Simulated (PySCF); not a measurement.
Isomers of C2H6OSi. Isolated molecules, 0 K electronic values unless said otherwise. One relaxed conformer stands for each flexible species; it need not be the lowest. Strings in code marks are SMILES.

Method: PySCF with PBE-D3(BJ)/def2-TZVP // B3LYP-D3(BJ)/def2-TZVP. Delta-SCF ions had no search for a lower state. Excitations are Tamm–Dancoff values on a coarser integration grid. The basis has no diffuse functions, so Rydberg states are missing or too high.

```json
[
 {"species": "`C/C=[SiH]/O` (C–Si–O–H torsion 0°)", "S1–T1 gap (TDA) (eV)": "1.19", "S1 excitation (TDA) (eV)": "4.16", "S1 oscillator strength": "0.013", "vertical ionisation energy (Delta-SCF) (eV)": "7.77"},
 {"species": "`C=C(O)[SiH3]` (Si–C–O–H torsion 0°)", "S1–T1 gap (TDA) (eV)": "1.03", "S1 excitation (TDA) (eV)": "4.99", "S1 oscillator strength": "0.000", "vertical ionisation energy (Delta-SCF) (eV)": "9.01"},
 {"species": "`C=C[SiH2]O` (C–C–Si–O torsion -7°, C–Si–O–H torsion -69°)", "S1–T1 gap (TDA) (eV)": "1.40", "S1 excitation (TDA) (eV)": "5.75", "S1 oscillator strength": "0.010", "vertical ionisation energy (Delta-SCF) (eV)": "9.83"},
 {"species": "`C[Si@@H]1CO1`", "S1–T1 gap (TDA) (eV)": "0.82", "S1 excitation (TDA) (eV)": "5.73", "S1 oscillator strength": "0.006", "vertical ionisation energy (Delta-SCF) (eV)": "9.57"}
]
```
